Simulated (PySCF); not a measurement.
The complex [V(CN)5]3- (charge -3) contains V(II), shell d3. The structure is a PBE0-D3(BJ)/def2-SVP, IEF-PCM water geometry optimised for multiplicity 4; coordination square pyramidal, point group C4v, metal–donor distances 2.12–2.16 Å.

Method (PySCF 2.14, density fitting): CASSCF(3,5) with orbitals averaged over all microstates of the shell, strongly contracted NEVPT2 on the averaged canonical orbitals; basis x2c-TZVPall on the metal, x2c-SVPall elsewhere; spin-free X2C; IEF-PCM water; spin-orbit coupling by state interaction with the mean-field operator over all roots.

CASSCF energies above the lowest CASSCF root:

| state | CASSCF / cm⁻¹ |
| --- | --- |
| 4B1 | 0 |
| 4E | 8520 |
| 4A2 | 13656 |
| 2A1 | 14063 |
| 2B1 | 14221 |
| 2E | 14901 |
| 2A2 | 15040 |
| 2E | 19756 |
| 2B2 | 19860 |
| 4B2 | 20488 |
| 2A1 | 21207 |
| 2E | 21554 |
| 2A2 | 24998 |
| 4E | 25131 |
| 2E | 25250 |
| 2B1 | 26977 |
| 2B2 | 28000 |
| 4A2 | 32244 |
| 2A1 | 33006 |
| 4E | 33355 |
| 2B2 | 34479 |
| 2B2 | 38857 |

How does dynamic correlation (SC-NEVPT2) move these states?


| state | NEVPT2 / cm⁻¹ | shift / cm⁻¹ |
| --- | --- | --- |
| 4B1 | 0 | 0 |
| 4E | 8164 | -356 |
| 4A2 | 12772 | -884 |
| 2A1 | 12082 | -1981 |
| 2B1 | 12315 | -1905 |
| 2E | 12939 | -1961 |
| 2A2 | 13083 | -1957 |
| 2E | 17057 | -2699 |
| 2B2 | 17268 | -2592 |
| 4B2 | 24738 | +4250 |
| 2A1 | 18853 | -2353 |
| 2E | 19406 | -2148 |
| 2A2 | 22896 | -2102 |
| 4E | 29027 | +3896 |
| 2E | 22495 | -2755 |
| 2B1 | 24465 | -2512 |
| 2B2 | 25213 | -2787 |
| 4A2 | 34664 | +2420 |
| 2A1 | 33092 | +85 |
| 4E | 35025 | +1670 |
| 2B2 | 32518 | -1961 |
| 2B2 | 36483 | -2374 |

An active orbital has only 0.74 squared overlap with the free ion's shell, so the metal shell alone is a small active space here.

Run time: the PySCF run behind this (11 atoms in its input) took 19 s on one thread of Arm Neoverse V1, with a peak memory of 0.7 GiB. The host was shared, so the time is rough.
